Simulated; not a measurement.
Neutral uranium, configuration [Rn] 5f3 6d2 7s1 (not the ground configuration). Method: scalar-relativistic Kohn-Sham, r2SCAN, spin-polarised, spherical densities, finite nucleus; open shells are filled with parallel spins first (spin-orbit coupling, left out, can overturn this in heavy ions); meta-GGA in the generalised Kohn-Sham scheme; Fermi nuclear charge, rms radius 5.8571 fm; computed with a radial shooting solver on a logarithmic mesh with Libxc functionals.

Normalised radial functions P(r) = r R(r), r in bohr:

| r | 6d up |
|---|---|
| 0.001965 | 0.0000 |
| 0.002706 | 0.0001 |
| 0.003727 | 0.0002 |
| 0.005132 | 0.0005 |
| 0.007068 | 0.0011 |
| 0.009733 | 0.0025 |
| 0.0134 | 0.0054 |
| 0.01846 | 0.0116 |
| 0.02542 | 0.0235 |
| 0.03501 | 0.0442 |
| 0.04821 | 0.0744 |
| 0.06639 | 0.1063 |
| 0.09143 | 0.1162 |
| 0.1259 | 0.0688 |
| 0.1734 | -0.0448 |
| 0.2388 | -0.1536 |
| 0.3288 | -0.1286 |
| 0.4528 | 0.0626 |
| 0.6236 | 0.2466 |
| 0.8588 | 0.1943 |
| 1.183 | -0.1030 |
| 1.629 | -0.4270 |
| 2.243 | -0.5825 |
| 3.089 | -0.5466 |
| 4.254 | -0.3998 |
| 5.858 | -0.2239 |
| 8.067 | -0.0896 |
| 11.11 | -0.0236 |

6d up: eigenvalue -2.352 eV, 3 radial nodes at r = 0.155, 0.415, 1.08 bohr, <r> = 3.30 bohr, 90 % of the charge inside 5.24 bohr.

Timing: the run behind this took 0.51 s on one thread (processor not recorded).
